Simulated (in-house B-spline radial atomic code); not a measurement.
## Ionising the uranium ion U⁶⁹⁺ with different functionals

Computed with an all-electron radial atomic-structure program (B-spline basis): scalar-relativistic (spin-free X2C) Hamiltonian, Fermi nucleus of rms radius 5.8571 fm, spin-polarised at highest spin, spherical fractional occupations for the functionals. The ionisation energy is the difference of two self-consistent energies, [Ar] 3d5 → [Ar] 3d4, without Breit or QED terms; ε is the level of the shell that loses the electron (its least bound occupied spin orbital). There is no spin-orbit coupling in this Hamiltonian.

Hybrids are left out here: with spherical fractional occupations of an open shell their exact exchange keeps a self-interaction that integer-occupation calculations don't have.

```tsv
method	rung	ΔSCF (eV)	-ε(3d) (eV)
LDA exchange-only	LDA	8366.7	8278.2
BLYP	GGA	8371.3	8282.9
AM05	GGA	8369.9	8281.5
RPBE	GGA	8371.3	8282.9
PBE	GGA	8371.1	8282.7
r2SCAN	meta-GGA	8379.4	8292.3
```

Task: How do they compare with the NIST value?

Result: NIST lists 8260 eV ± 50 (tabulated theory, ground level to ground level). Errors run from +106.7 to +119.4 eV. The correlated functionals all miss on the same side by more than they spread, so the cause is common to them (spin-orbit coupling, Breit-QED terms, multiplet and fine-structure energies, or a listed next ion that isn't the cheapest removal here) and closeness doesn't rank the functionals.

Timing: 6 timed runs behind this took 0.13 to 0.24 s of wall time each (median 0.16 s), on one thread (processor not recorded).
